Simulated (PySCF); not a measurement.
## Es(97+): ionisation energy

Es(97+) 1s2 (1S) → Es(98+) 1s1 (2S), as a difference of total energies. Calculation: PySCF 2.14, in an even-tempered Gaussian basis (16 s from 390 bohr⁻², ratio 2.2; 7 p from 580 bohr⁻², ratio 2.4; 4 d from 1800 bohr⁻², ratio 2.4; 3 f from 2600 bohr⁻², ratio 2.4; 3 g from 3900 bohr⁻², ratio 2.4); the spin-free X2C one-electron Hamiltonian (Gaussian nucleus). Correlated levels: nothing frozen; virtual orbitals above 40 to 60 times the deepest correlated orbital energy dropped. The calculations carry no spin-orbit coupling.

```csv
method,ionisation energy (eV),difference from reference (eV)
UHF,154860.8,+516.8
LDA,154730.6,+386.6
PBE,154908.2,+564.2
PBE0,154896.5,+552.5
r2SCAN,154898.0,+554.0
M06-L,154891.3,+547.3
B97-3,154903.8,+559.8
MP2 (all electrons),154863.9,+519.9
SCS-MP2 (all electrons),154864.5,+520.5
```

Reference: 154344 ± 6 eV (theoretical estimate listed by NIST; NIST Atomic Spectra Database, ionization energies).

For this ion Breit and QED terms and the two-electron picture change, all absent here, outweigh the differences among the correlated methods.
